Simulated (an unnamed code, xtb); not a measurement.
## Relative energy of two structures of CH2AgBrSi

Structure a: `C=[Si](Br)[Ag]`, a singlet. Structure b: a singlet given by its coordinates. Both are isolated molecules in the gas phase, relaxed with BLYP-D3(BJ)/def2-SVP.

a (Å):

| atom | x (Å) | y (Å) | z (Å) |
| --- | --- | --- | --- |
| C | 0.2613 | -0.4814 | 0.0615 |
| Ag | 3.3095 | 0.9973 | -1.4063 |
| Br | 0.3397 | 2.9462 | 0.2496 |
| Si | 1.1934 | 0.9226 | -0.3240 |
| H | 0.6463 | -1.4788 | -0.2027 |
| H | -0.7156 | -0.4331 | 0.5668 |

b (Å):

```yaml
atoms:
  - { symbol: C, position_ang: [0.6289, 1.9113, 1.2740] }
  - { symbol: Ag, position_ang: [0.9897, 0.8487, -0.6281] }
  - { symbol: Br, position_ang: [-2.5265, 1.7159, 0.4936] }
  - { symbol: Si, position_ang: [-0.7105, 0.6254, 1.5072] }
  - { symbol: H, position_ang: [1.5752, 1.7557, 1.8319] }
  - { symbol: H, position_ang: [0.4467, 2.9776, 1.0370] }
```

Close contacts (Å): C1–Ag2 2.21, C1–Si4 1.87, Ag2–Si4 2.74, Br3–Si4 2.35, C1–H5 1.11, C1–H6 1.11.

Runs give these differences E(b) − E(a): GFN2-xTB +0.329 eV; HF/STO-3G −1.126 eV (at GFN2-xTB geometries); r2SCAN-D4/def2-SVP −0.096 eV (at GFN2-xTB geometries).

**Question.** Estimate E(b) − E(a) at the level CCSD(T)/def2-SVP + ΔMP2/def2-TZVPP.

**Answer.** Not settled: CCSD(T)/def2-SVP + ΔMP2/def2-TZVPP gives E(b) − E(a) = +0.092 eV, but this leans on the basis-set step: CCSD(T) alone gives +0.034 eV.

Level by level:

| level | geometry | E(b) − E(a) (eV) | departure from the last row (eV) | job, with rough time for the two |
| --- | --- | --- | --- | --- |
| GFN2-xTB | GFN2-xTB | +0.329 | +0.237 | optimisation |
| HF/STO-3G | GFN2-xTB | −1.126 | −1.218 | single point, 2.7 s |
| r2SCAN-D4/def2-SVP | GFN2-xTB | −0.096 | −0.188 | single point, 4.7 s |
| BLYP-D3(BJ)/def2-SVP | BLYP-D3(BJ)/def2-SVP | +0.067 | −0.025 | optimisation, 40 s |
| HF/def2-SVP | BLYP-D3(BJ)/def2-SVP | +0.031 | −0.061 | part of the CCSD(T) run |
| MP2/def2-SVP | BLYP-D3(BJ)/def2-SVP | +0.004 | −0.087 | part of the CCSD(T) run |
| CCSD(T)/def2-SVP | BLYP-D3(BJ)/def2-SVP | +0.034 | −0.058 | single point |
| CCSD(T)/def2-SVP + ΔMP2/def2-TZVPP | BLYP-D3(BJ)/def2-SVP | +0.092 |  | single point, 52 s |

HF/STO-3G, r2SCAN-D4/def2-SVP put the two in the other order. MP2/def2-SVP finds them nearly level. The largest departure from CCSD(T)/def2-SVP + ΔMP2/def2-TZVPP is that of HF/STO-3G, 1.218 eV. The last row adds to CCSD(T) the change of the MP2 difference between the two basis sets, here +0.058 eV.

With harmonic frequencies from BLYP-D3(BJ)/def2-SVP (ideal gas, rigid rotor, one conformer each, 298.15 K, 1 atm): on the last row, ΔE + ΔZPE = +0.099 eV. A mode under 50 cm⁻¹ makes harmonic enthalpies and free energies unreliable, so none is given.

The correlated steps freeze 15 core orbitals; the filled d shell of Br is correlated; the last core shell of Ag is correlated, in a basis made for valence electrons. Atoms past krypton carry core potentials in the def2 sets, other sets are all-electron and non-relativistic, and no spin–orbit term is included. Codes used: unnamed code, xtb 6.7.1; the last row on 2 threads of Arm Neoverse V1 on a shared host.
